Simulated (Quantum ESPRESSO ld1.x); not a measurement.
Pa50+, 41 electrons, occupied as [Kr] 4d5.

Calculated with ld1.x of Quantum ESPRESSO 7.5: scalar-relativistic Kohn-Sham, LDA (Slater exchange, VWN5 correlation), spin-polarised, spherical densities, point nucleus; open shells are filled with parallel spins first.

Energy parts (hartree):
| part | energy |
|---|---|
| total | -25409.401 |
| kinetic | 30075.296 |
| electron-nucleus | -60299.920 |
| Hartree | 5160.623 |
| exchange-correlation | -345.400 |

Orbitals (lengths in bohr, moments of r in powers of bohr; r(max) is where P^2 peaks):
orbital  occ.  eigenvalue (hartree)      <r^2>  <1/r>  r(max)
1s up       1              -4244.56  0.0002697  120.6  0.0083
1s down     1              -4244.55  0.0002697  120.6  0.0083
2s up       1              -866.029   0.004034  28.40   0.049
2s down     1              -865.765   0.004033  28.40   0.049
2p up       3              -737.470   0.003588  23.82   0.042
2p down     3              -737.238   0.003588  23.82   0.042
3s up       1              -284.794    0.02538  10.58   0.139
3s down     1              -284.612    0.02535  10.58   0.139
3p up       3              -248.809    0.02691  9.298   0.141
3p down     3              -248.613    0.02688  9.301   0.141
3d up       5              -217.938    0.02219  8.636   0.115
3d down     5              -217.691    0.02217  8.637   0.115
4s up       1              -129.626     0.1022  5.036   0.297
4s down     1              -129.018     0.1023  5.034   0.297
4p up       3              -116.537     0.1130  4.543   0.311
4p down     3              -115.941     0.1132  4.539   0.311
4d up       5              -104.328     0.1129  4.229   0.306
4d down     0              -103.728     0.1131  4.226   0.306

The highest occupied level is 4d up at -2838.9 eV. Spin moment in Bohr magnetons: 5. The density falls to 0.001 e/bohr^3 at r = 0.87 bohr.

The run behind this needed 0.81 s of wall time on one thread (processor not recorded).
